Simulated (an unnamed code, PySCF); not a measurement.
Molecule: Li2Cl2 (charge 0, singlet). SMILES: [Cl-].[Cl-].[Li+].[Li+]
Coordinates optimised at B3LYP-D3(BJ)/def2-TZVP (unnamed code):
```
Li
Cl 1 2.1942
Li 2 2.1942 1 71.55
Cl 3 2.1942 2 108.45 1 0.00
```
Charge 0, spin multiplicity 1.

Quantity: vertical triplet-singlet gap (E(triplet) - E(singlet); each state is the SCF solution reached for its spin), in kcal/mol. Valence correlation only, unless marked. Open shells are spin-unrestricted. No spin-orbit coupling. No relativistic terms. CBS marks a two-point X^-3 extrapolation of the correlation energy; Hartree-Fock from the larger set. [CCSD(T)-MP2]/basis is that difference in the basis named. The program attaches cautions to a run behind RI-MP2/CBS(def2-TZVPPD,def2-QZVPPD)+[CCSD(T)-MP2]/def2-TZVPPD: other roots.

RI-MP2/CBS(def2-TZVPPD,def2-QZVPPD)+[CCSD(T)-MP2]/def2-TZVPPD (unnamed code) gives 159.3 kcal/mol.

Another calculation gave 142.6 kcal/mol. Which level was it?
(A) r2SCAN/def2-TZVPD (unnamed code)
(B) PBE0/def2-TZVPD (unnamed code)
(C) M06-2X/def2-TZVPD (PySCF)
(D) wB97X-V/def2-TZVPD (unnamed code)

B, PBE0/def2-TZVPD (unnamed code). The others give 152.6 (M06-2X), 161.3 (wB97X-V), 139.2 (r2SCAN) kcal/mol.
